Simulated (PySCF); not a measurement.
## Computed vibrations of Dy(NCS)2

Dy(NCS)2 (singlet in the valence; each metal's 4f electrons, 10 of them, lie in its core potential, out of spins and levels). PySCF 2.14.0, RKS PBE0, Dy lcecp-0-SVP with ECP56, N def2-SVP, C def2-SVP, S def2-SVP; non-relativistic Hamiltonian with scalar-relativistic core potentials where named; density fitting; no spin-orbit coupling. Central differences of gradients.

```xyz
7

Dy    0.0000    0.0000   -0.4966
N     2.2306    0.0000    0.1587
C     3.3721    0.0000    0.5264
S     4.8905    0.0000    1.0060
N    -2.2306    0.0000    0.1587
C    -3.3721    0.0000    0.5264
S    -4.8905    0.0000    1.0060
```

Run from Python with OMP_NUM_THREADS=2. Where DIIS fails, smearing, a level shift and second-order steps follow.
It took 94 s on 2 threads of Arm Neoverse V1, with other jobs on the host.

(1) What are the harmonic wavenumbers and infrared intensities?

(2) Is this a minimum?

An lcecp potential fixes the number of 4f electrons, so in runs with it no electron can move into or out of that shell; real Dy(II) is rare or takes another configuration.

Answers

(1) Modes are labelled in C2v; negative numbers are unstable modes, those under 60 cm⁻¹ near the noise; a finer grid moves soft modes by up to 10 cm⁻¹.
```json
{"cm⁻¹": "13", "km/mol": "7.3", "symmetry": "a1"}
{"cm⁻¹": "67", "km/mol": "0.7", "symmetry": "b2"}
{"cm⁻¹": "68", "km/mol": "0.0", "symmetry": "a2"}
{"cm⁻¹": "74", "km/mol": "31.1", "symmetry": "b1"}
{"cm⁻¹": "77", "km/mol": "27.6", "symmetry": "a1"}
{"cm⁻¹": "226", "km/mol": "10.0", "symmetry": "a1"}
{"cm⁻¹": "249", "km/mol": "192.2", "symmetry": "b2"}
{"cm⁻¹": "521", "km/mol": "0.7", "symmetry": "b2"}
{"cm⁻¹": "522", "km/mol": "0.0", "symmetry": "a2"}
{"cm⁻¹": "522", "km/mol": "16.7", "symmetry": "a1"}
{"cm⁻¹": "524", "km/mol": "17.3", "symmetry": "b1"}
{"cm⁻¹": "936", "km/mol": "10.8", "symmetry": "b2"}
{"cm⁻¹": "939", "km/mol": "0.0", "symmetry": "a1"}
{"cm⁻¹": "2101", "km/mol": "3430.2", "symmetry": "b2"}
{"cm⁻¹": "2127", "km/mol": "214.5", "symmetry": "a1"}
```

(2) Yes, within the noise of the softest modes. Ideal gas at 298.15 K and 1 bar: S = 444.5 J/(mol K), Cp = 113.4 J/(mol K), H − H(0 K) = 25.7 kJ/mol (rigid rotor, harmonic modes, spin degeneracy alone, that of the 4f electrons in the core included; the modes under 60 cm⁻¹ make these uncertain).
